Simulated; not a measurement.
Reaction (hydrogenolysis of a B–N bond): `CN(C)B(F)S` + H₂ → `FBS` + `CNC`

Calculated with an electronic-structure code (gas phase, PBE0-D4/def2-TZVP geometries, no zero-point term in ΔE). CCSD(T)/CBS is the MP2 limit (def2-TZVPP, def2-QZVPP) plus CCSD(T) − MP2 in def2-TZVPP, frozen cores. This one scheme is used for every species. Functionals use def2-TZVPP. B3LYP here is the variant with VWN-RPA as its local correlation; programs differ in this. One conformer a species, not always the lowest.

Q: Is it downhill or uphill in electronic energy at CCSD(T)/CBS, and by how much? (Estimate.)

A: Computed: Uphill: ΔE = +102.8 kJ/mol.

Q: What do these levels give: PBE-D4, PBE0-D4, ωB97M-V, B2PLYP, r2SCAN, PBE0, B3LYP, MP2/def2-TZVPP, CCSD(T)/def2-TZVPP, MP2/def2-QZVPP, MP2/CBS(def2), CCSD/CBS(def2)? (Best estimate.)

A: The calculation gave: PBE-D4 101.9, PBE0-D4 101.4, ωB97M-V 102.1, B2PLYP 95.2, r2SCAN 103.1, PBE0 92.9, B3LYP 87.0, MP2/def2-TZVPP 109.4, CCSD(T)/def2-TZVPP 101.6, MP2/def2-QZVPP 110.0, MP2/CBS(def2) 110.7, CCSD/CBS(def2) 97.6 kJ/mol.

Largest T1 diagnostic among the species: 0.014.

The D4 term adds +15.2 kJ/mol with B3LYP and +8.5 kJ/mol with PBE0; it sums over pairs of atoms, weighted by their polarisabilities, and B3LYP, whose exchange is more repulsive, gets the larger term. In def2-TZVPP, CCSD(T) changes the Hartree–Fock value by +26.8 kJ/mol (the triples alone add +5.3 kJ/mol) and MP2 changes it by +34.6 kJ/mol.

Wall-clock times of runs on species here (2 to 13 atoms): PBE0-D4/def2-TZVPP single point (4 runs), 0.05 to 1.8 s each on 2 threads, plus one NVIDIA H100 GPU for one of the runs; CCSD(T)/def2-QZVPP single point (2 runs), 0.15 s to 3.1 min each on 2 threads. The processor was AMD EPYC 7R13 (where recorded). Some hosts and some GPUs were shared, and the program was a development build.
